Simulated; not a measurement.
Reactions of `BS[SiH3]`.

Program: an electronic-structure code. Geometries: PBE0-D4/def2-TZVP. ΔE: electronic, gas phase. CBS: MP2 limit from def2 TZ/QZ plus the TZ coupled-cluster correction, frozen cores. This one scheme is used for every species. def2 core potentials past Kr. For Te outer-core shells are correlated without core-valence functions, which leaves a few kJ/mol of doubt a bond. One conformer a species, not always the lowest.

Question: Order these by ΔE at CCSD(T)/CBS, lowest first. (Best estimate.)
A. `BS[SiH3]` + `B[N]1[CH2][AlH]1` → `[SiH3][N]1[CH2][AlH]1` + `BSB`
B. `BS[SiH3]` + `[SiH3][SiH2]N[SiH2]Cl` → `BN([SiH2][SiH3])[SiH2]Cl` + `[SiH3]S`
C. `BS[SiH3]` + `CB(C)CO` → `BS[SiH2]C` + `CBCO`
D. `BS[SiH3]` + CH₃SH → `BSC` + `[SiH3]S`
E. `BS[SiH3]` + `N[SiH2][TeH]` → `B[Te][SiH2]N` + `[SiH3]S`
F. `BS[SiH3]` + `CBF` → `BS[SiH2]BC` + H–F

Answer: B (-0.31 eV), D (-0.15 eV), C (+0.04 eV), E (+0.19 eV), A (+0.51 eV), F (+1.69 eV).

Largest T1 diagnostic: 0.014, for `BS[SiH3]`.

Wall-clock times of runs on species here: PBE0-D4/def2-TZVP vibrational analysis (14 runs), 1.2 s to 6.3 min each. They ran on 2 to 4 threads of various AMD EPYC, Arm Neoverse and Intel Xeon processors (where recorded). Some shared hosts; development build.
